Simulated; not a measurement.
Compare A (`C[Si]N(C)C`) with its isomer B (`C/N=C(\C)[SiH3]`).

Computed with an electronic-structure code on PBE0-D4/def2-TZVP structures; ΔE is electronic, products minus reactants. CCSD(T)/CBS adds triple-zeta CCSD(T) − MP2 to the extrapolated MP2 energy (def2 sets, frozen cores). DFT in def2-TZVPP. B3LYP here is the variant with VWN-RPA as its local correlation; programs differ in this. One conformer a species, not always the lowest.

Task: Which is lower in electronic energy at CCSD(T)/CBS, and by how much? (Best estimate.)

Result: The calculation gave: A, by 51.8 kJ/mol.

Task: Give E(B) − E(A) in kJ/mol with CCSD/def2-TZVPP, MP2/def2-TZVPP, PBE-D4, B2PLYP, CCSD(T)/def2-TZVPP, B3LYP, B3LYP-D4. (Best estimate.)

Result: the program gave: CCSD/def2-TZVPP 51.7, MP2/def2-TZVPP 52.3, PBE-D4 53.3, B2PLYP 47.8, CCSD(T)/def2-TZVPP 51.0, B3LYP 46.0, B3LYP-D4 49.6. None reverses the order clearly.

Largest T1 diagnostic: 0.014.

In def2-TZVPP, CCSD(T) changes the Hartree–Fock value by +22.3 kJ/mol (the triples alone add −0.7 kJ/mol) and MP2 changes it by +23.6 kJ/mol. The D4 term adds +3.6 kJ/mol with B3LYP and +1.7 kJ/mol with PBE0; it sums over pairs of atoms, weighted by their polarisabilities, and B3LYP, whose exchange is more repulsive, gets the larger term.

Wall times of runs on species here (14 atoms): PBE-D4/def2-TZVPP single point (2 runs), 3.1 s each; B3LYP-D4/def2-TZVPP single point (2 runs), 5.5 to 6 s each; PBE0-D4/def2-TZVP relaxation (2 runs), 20 to 54 s each; CCSD(T)/def2-TZVPP single point (2 runs), 3.8 to 4.8 min each. They ran on 4 threads of Arm Neoverse V1 or Arm Neoverse V2. The hosts were shared, and the program was a development build.
